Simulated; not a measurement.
The rhodium ion Rh3+, 42 electrons, occupied as [Kr] 4d5 5d1 (not the ground configuration). Calculated with a radial shooting solver on a logarithmic mesh with Libxc functionals: scalar-relativistic Kohn-Sham, BP86, spin-polarised, spherical densities, finite nucleus; open shells are filled with parallel spins first (spin-orbit coupling, left out, can overturn this in heavy ions); Fermi nuclear charge, rms radius 4.4945 fm.

Unscreened Slater integrals over Kohn-Sham orbitals (cm^-1). They are taken over the spin-up orbitals. Empty in this configuration: 5s.

| integral | value |
|---|---|
| F0(5d,5d) | 53654 |
| F2(5d,5d) | 29151 |
| F4(5d,5d) | 19944 |
| F0(5d,4d) | 68362 |
| F2(5d,4d) | 16026 |
| F4(5d,4d) | 7287.0 |
| G0(5d,4d) | 4277.3 |
| G2(5d,4d) | 5172.4 |
| G4(5d,4d) | 4193.1 |
| F0(5d,4p) | 69977 |
| F2(5d,4p) | 13547 |
| G1(5d,4p) | 6852.4 |
| G3(5d,4p) | 4991.9 |
| F0(5d,4s) | 70566 |
| G2(5d,4s) | 6389.2 |
| F0(5d,5s) | 62561 |
| G2(5d,5s) | 18359 |
| F0(4d,4d) | 151240 |
| F2(4d,4d) | 76958 |
| F4(4d,4d) | 50830 |
| F0(4d,4p) | 166330 |
| F2(4d,4p) | 83598 |
| G1(4d,4p) | 105390 |
| G3(4d,4p) | 64866 |
| F0(4d,4s) | 171500 |
| G2(4d,4s) | 78016 |
| F0(4d,5s) | 100400 |
| G2(4d,5s) | 16909 |
| F0(4p,4p) | 187250 |
| F2(4p,4p) | 98752 |
| F0(4p,4s) | 194860 |
| G1(4p,4s) | 132670 |
| F0(4p,5s) | 103930 |
| G1(4p,5s) | 8426.7 |
| F0(4s,4s) | 203640 |
| F0(4s,5s) | 105080 |
| G0(4s,5s) | 5667.4 |
| F0(5s,5s) | 83980 |

Derived for the open shells (J is the average intra-shell exchange parameter used in DFT+U). 4d: Racah B = F2/49 - 5 F4/441 = 994.3 cm^-1, C = 35 F4/441 = 4034 cm^-1, C/B = 4.06, F4/F2 = 0.660, J = (F2 + F4)/14 = 9128 cm^-1. 5d: Racah B = F2/49 - 5 F4/441 = 368.8 cm^-1, C = 35 F4/441 = 1583 cm^-1, C/B = 4.29, F4/F2 = 0.684, J = (F2 + F4)/14 = 3507 cm^-1.

Cost: the run behind this took 0.29 s of wall time on one thread (processor not recorded).
